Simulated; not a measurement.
**Relative stability**

The two ends of one reaction step of CH8FNSi, singlet (PBE0-D4/def2-TZVP).

A:

Si1  (-1.271, -0.573, 0.184)
F2  (-0.452, -1.631, -0.715)
H3  (-2.696, -0.996, 0.108)
H4  (-0.797, -0.718, 1.582)
C5  (-1.036, 1.141, -0.471)
H6  (1.816, -1.044, -0.249)
N7  (2.097, -0.238, 0.297)
H8  (-1.630, 1.849, 0.114)
H9  (0.018, 1.413, -0.389)
H10  (-1.351, 1.214, -1.514)
H11  (2.912, 0.162, -0.151)
H12  (2.392, -0.579, 1.204)
(Å)

B:

```
12
angstrom
Si -0.5892 -0.0769 0.1195
F 1.1628 -3.2022 0.3314
H -1.3836 -0.8568 -0.8615
H -0.9562 -0.4558 1.5064
C -0.8626 1.7498 -0.1405
H 1.1368 -2.2584 0.1768
N 1.0761 -0.5970 -0.0929
H -1.9171 1.9991 0.0075
H -0.2765 2.3438 0.5652
H -0.5865 2.0526 -1.1537
H 1.4544 -0.4837 -1.0253
H 1.7417 -0.2144 0.5672
```

Program: an electronic-structure code. Basis: def2-TZVPP. Cores are frozen in the correlated methods. B3LYP uses VWN-RPA correlation.

Q: Which structure is lower at CCSD(T), and by how much? (Judge from chemistry; the value comes from the calculation.)

A: The calculation gives: A, by 63.0 kJ/mol (electronic energy, against the other). By their contacts, A is a complex of CH₅FSi ([CH3][SiH2][F]) + NH₃ and B is a complex of CH₇NSi ([CH3][SiH2][NH2]) + HF.

All methods give the same order:

| method | E(B) − E(A) (kJ/mol) |
| --- | --- |
| SPW92 | 39.0 |
| PBE-D4 | 51.9 |
| BLYP-D4 | 60.9 |
| r2SCAN-D4 | 62.3 |
| B97M-V | 75.1 |
| PBE0-D4 | 54.4 |
| B3LYP-D4 | 62.8 |
| r2SCAN0-D4 | 61.8 |
| BHLYP-D4 | 68.4 |
| CAM-B3LYP-D4 | 64.1 |
| wB97X-V | 64.4 |
| wB97M-V | 65.2 |
| B2PLYP | 64.4 |
| PBE-QIDH | 57.5 |
| RPA on PBE | 66.2 |
| HF | 83.7 |
| MP2 | 59.9 |
| CCSD | 66.0 |
| CCSD(T) | 63.0 |

No T1 diagnostic of these runs exceeds 0.010.

Labels in which every atom is bracketed show which atoms are joined, not bond orders.

For scale, one of the runs: CCSD(T)/def2-TZVPP, 247 basis functions, launched by `dft run in.yaml --threads 4 --pin off --events-out ev --progress --plain --max-ram 9574MiB`. The run took 3.6 min on 4 CPU threads of an AMD EPYC (shared host), with 5.2 GiB of host memory at its peak.
